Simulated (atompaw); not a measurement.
gadolinium (Gd): PAW (atompaw) pseudisation with PBE, scalar-relativistic reference atom.

atompaw 4.2.0.5 input, output lines left out:

```
Gd 64
GGA-PBE scalarrelativistic loggrid 2001 logderivrange -6 5 276
6 6 5 4 0 0
6 0 1.5
6 1 0.5
5 2 1
4 3 7
0 0 0
c
c
c
c
v
v
c
c
c
v
v
c
c
v
c
2
3.00 2.80 2.95 2.20
n
n
y
0.4
n
modrrkj vanderbiltortho sinc
bessel
1.70
3.00
1.70
3.00
3.00
3.00
```

All-electron outer shells of the reference configuration (PBE, scalar-relativistic, ld1.x):

```
shell  level (eV)  outermost node (bohr)  outermost maximum (bohr)
   4d     -148.38                   0.27                      0.56
   5s      -50.41                   0.65                      1.20
   5p      -27.92                   0.70                      1.35
   4f       -9.36                      –                      0.56
   6s       -4.51                   1.60                      3.37
   5d       -3.06                   0.79                      1.95
   6p       -1.64                   1.92                      4.50
```

Results:

| Item | Value |
| --- | --- |
| Cutoffs needed | 18 Ry and 30 Ry (the cutoffs (Ry, on a coarse ladder) from which the occupation-weighted sum of valence levels, in a spherical-Bessel basis at the reference potential, stays within 10 and 1 mRy of its value at 400 Ry) |
| Ghost test | no extra level below or beside the all-electron valence levels (s, p, d, f tested) (spherical-Bessel basis up to 400 Ry, 20 bohr box) |
| Lowest eigenvalue of the overlap operator | 0.08 (d channel) |
| Overlap eigenvalues printed by atompaw (projector basis) | 0.000913, 0.463, 0.497, 1.29, 10.7, 2.12e+04 |
| Share of each valence orbital outside the PAW sphere | 5s 0 %, 6s 75 %, 5p 2 %, 6p 93 %, 5d 35 % |

Generation and tests took about 15 s on one core of a shared server CPU.
